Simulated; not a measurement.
Complexes of Ti with 0 d electrons: PBE0-D4/def2-SVP single points on relaxed structures, gas phase. Core potentials for I, no spin–orbit coupling. Binding counts from free atoms in the multiplicity of their measured ground term, without zero-point energy. Names give formal oxidation states. The structures are stationary points that may keep the symmetry of their start. Remarks come from the PBE and PBE0 runs and from stability tests at other levels; not every state was tested.

```tsv
species	atoms	state	geometry	HOMO (eV)	LUMO (eV)	gap (eV)	binding per atom (eV)	point group (within 0.1 Å)	remarks
(F)3Ti-O-SiH3 (TiSiOF3H3)	9	singlet	r2SCAN-D4/def2-SVP	-9.58	-2.44	7.14	4.20	C3	–
TiIF3	5	singlet	r2SCAN-D4/def2-SVP	-8.43	-3.46	4.97	4.31	C3v	–
Ti(OPh)Me3 (C9H14OTi)	25	singlet	r2SCAN-D4/def2-SVP	-6.61	-1.54	5.07	4.57	–	restricted SCF unstable in HF
TiBr2(NMe2)2 (C4H12Br2N2Ti)	21	singlet	PBE0-D4/def2-SVP	-6.89	-2.03	4.86	3.97	–	–
TiIMe3 (C3H9ITi)	14	singlet	PBE-D4/def2-SVP	-7.55	-2.18	5.36	3.71	–	–
(Me)2Ti(OSiH2)2O (C2H10O3Si2Ti)	18	singlet	PBE-D4/def2-SVP	-7.72	-1.65	6.07	4.08	–	–
Ti(C5H4Cl)Cl3 (C5H4Cl4Ti)	14	singlet	r2SCAN-D4/def2-SVP	-7.68	-3.03	4.65	4.67	–	–
Ti(C5H4Me)2(NCO)2 (C14H14N2O2Ti)	33	singlet	PBE-D4/def2-SVP	-6.54	-2.44	4.10	5.14	–	–
Ti(OtBu)Cl3 (C4H9Cl3OTi)	18	singlet	PBE-D4/def2-SVP	-8.82	-3.01	5.81	4.20	–	–
TiF4	5	singlet	PBE-D4/def2-SVP	-12.29	-3.22	9.07	4.88	Td	–
```

The gap (eV) runs from 4.10 (Ti(C5H4Me)2(NCO)2) to 9.07 (TiF4).

Timing: 30 of the runs behind this (inputs of 5 to 33 atoms) needed 0.95 s to 3.1 min of wall time each (median 10 s), on 2 to 4 threads of various AMD EPYC, Arm Neoverse and Intel Xeon processors, plus one NVIDIA H100 GPU for 7 of the runs. The hosts and some GPUs were shared with other jobs. The program was a development build.
